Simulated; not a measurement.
`OBCCCl` + `BC=O` → `BBCCCl` + `O=CO`  (formal exchange of groups at a B–O bond)

Calculated with an electronic-structure code (gas phase, PBE0-D4/def2-TZVP geometries, no zero-point term in ΔE). CBS: MP2 limit from def2 TZ/QZ plus the TZ coupled-cluster correction, frozen cores. This one scheme is used for every species. DFT in def2-TZVPP. B3LYP here is the variant with VWN-RPA as its local correlation; programs differ in this. Each species was taken in one conformer, which may not be the lowest.

| level | ΔE (kJ/mol) |
| --- | --- |
| PBE-D4 | 97.1 |
| B3LYP-D4 | 102.5 |
| ωB97M-V | 106.5 |
| PBE0 | 94.0 |
| B3LYP | 102.2 |
| HF/def2-QZVPP | 92.8 |
| MP2/def2-QZVPP | 116.2 |
| SCS-MP2/def2-QZVPP | 115.0 |

(1) What does CCSD(T)/CBS give? (An estimate is asked.)

Largest T1 diagnostic among the species: 0.021, so the coupled-cluster value is less sure than usual.

Results:

(1) The program gave: +112.0 kJ/mol. The listed levels differ from it by -14.9, -9.5, -5.5, -18.0, -9.8, -19.2, 4.2, 3.0 kJ/mol.

In def2-TZVPP, CCSD(T) changes the Hartree–Fock value by +19.6 kJ/mol (the triples alone add +3.5 kJ/mol) and MP2 changes it by +23.7 kJ/mol.

CCSD(T)/CBS has its own doubt, a few kJ/mol and more with outer-core shells, so smaller differences from it don't rank the levels.

Wall-clock times of runs on species here (5 to 12 atoms): PBE-D4/def2-TZVPP single point (4 runs), 1.1 to 2.5 s each on 2 to 4 threads; CCSD(T)/def2-QZVPP single point, 8 min on 2 threads. They ran on various AMD EPYC and Arm Neoverse processors. The hosts were shared with other jobs. The program was a development build.
